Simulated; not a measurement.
Reactions of AlH₇OSi₂ (`[SiH3][O][AlH][SiH3]`).

Calculated with an electronic-structure code (gas phase, PBE0-D4/def2-TZVP geometries, no zero-point term in ΔE). CBS: MP2 limit from def2 TZ/QZ plus the TZ coupled-cluster correction, frozen cores. This one scheme is used for every species. DFT in def2-TZVPP. For Br, Mg outer-core shells are correlated without core-valence functions, which leaves a few kJ/mol of doubt a bond. Scalar relativity is left out up to krypton. One conformer a species, not always the lowest. Close contacts that the SMILES don't draw, and that count in the energies: H···Al 1.82 Å in `[AlH2][SiH2][O][AlH][SiH3]`; Al···S 2.55 Å in `F[CH](S)[AlH][SiH3]`.

```json
{"reaction": "`[SiH3][O][AlH][SiH3]` + `CBS[SiH3]` → `[CH3][AlH][O][SiH3]` + `[SiH3]BS[SiH3]`", "CCSD(T)/CBS(def2) (kcal/mol)": "4.7"}
{"reaction": "`[SiH3][O][AlH][SiH3]` + `C=C[SiH2][AlH2]` → `[AlH2][SiH2][O][AlH][SiH3]` + `C=C[SiH3]`", "CCSD(T)/CBS(def2) (kcal/mol)": "-10.1"}
{"reaction": "`[SiH3][O][AlH][SiH3]` + `[OH][Zn][O][SiH3]` → `[SiH3][O][Zn][O][SiH3]` + `[OH][AlH][SiH3]`", "CCSD(T)/CBS(def2) (kcal/mol)": "0.2"}
{"reaction": "`[SiH3][O][AlH][SiH3]` + `[CH3][MgH]` → `[CH3][AlH][SiH3]` + `[MgH][O][SiH3]`", "CCSD(T)/CBS(def2) (kcal/mol)": "?"}
{"reaction": "`[SiH3][O][AlH][SiH3]` + `FC([SiH3])S` → `F[CH](S)[AlH][SiH3]` + `[SiH3]O[SiH3]`", "CCSD(T)/CBS(def2) (kcal/mol)": "?"}
{"reaction": "`[SiH3][O][AlH][SiH3]` + `N=C(N)O` → `N/C(O)=N\\[SiH3]` + `[AlH2][O][SiH3]`", "CCSD(T)/CBS(def2) (kcal/mol)": "-14.1"}
{"reaction": "`[SiH3][O][AlH][SiH3]` + `[F][AlH][PH2]` → `[SiH3][AlH][PH2]` + `[F][AlH][O][SiH3]`", "CCSD(T)/CBS(def2) (kcal/mol)": "?"}
{"reaction": "`[SiH3][O][AlH][SiH3]` + `FBOCF` → `[F][AlH][O][SiH3]` + `FCOB[SiH3]`", "CCSD(T)/CBS(def2) (kcal/mol)": "-3.5"}
{"reaction": "`[SiH3][O][AlH][SiH3]` + `N1[SiH2]P1` → `[SiH3]N1[SiH2]P1` + `[OH][AlH][SiH3]`", "CCSD(T)/CBS(def2) (kcal/mol)": "8.0"}
{"reaction": "`[SiH3][O][AlH][SiH3]` + `[CH3][AlH][Br]` → `[SiH3][O][AlH][Br]` + `[CH3][AlH][SiH3]`", "CCSD(T)/CBS(def2) (kcal/mol)": "1.4"}
```

**Question.** Fill in the missing values. (Estimate.)

**Answer.** The calculation gave: `[SiH3][O][AlH][SiH3]` + `[CH3][MgH]` → `[CH3][AlH][SiH3]` + `[MgH][O][SiH3]`: -2.7 kcal/mol; `[SiH3][O][AlH][SiH3]` + `FC([SiH3])S` → `F[CH](S)[AlH][SiH3]` + `[SiH3]O[SiH3]`: +9.5 kcal/mol; `[SiH3][O][AlH][SiH3]` + `[F][AlH][PH2]` → `[SiH3][AlH][PH2]` + `[F][AlH][O][SiH3]`: -1.4 kcal/mol.

Largest T1 diagnostic: 0.016, for `[OH][Zn][O][SiH3]`.

Wall-clock times of runs on species here (6 to 13 atoms): PBE0-D4/def2-TZVPP single point (28 runs), 0.55 to 7 s each on 2 to 4 threads, plus one NVIDIA H100 GPU for one of the runs; PBE0-D4/def2-TZVP relaxation (28 runs), 2.3 s to 2.1 min each on 2 to 4 threads, plus one NVIDIA H100 GPU for one of the runs; CCSD(T)/def2-TZVPP single point (26 runs), 2.3 s to 15 min each on 2 to 4 threads, plus one NVIDIA H100 GPU for 2 of the runs; PBE0-D4/def2-TZVP vibrational analysis (26 runs), 11 s to 5 min each on 2 to 4 threads, plus one NVIDIA H100 GPU for one of the runs. They ran on various AMD EPYC, Arm Neoverse and Intel Xeon processors (where recorded). Some hosts and some GPUs were shared, and the program was a development build.
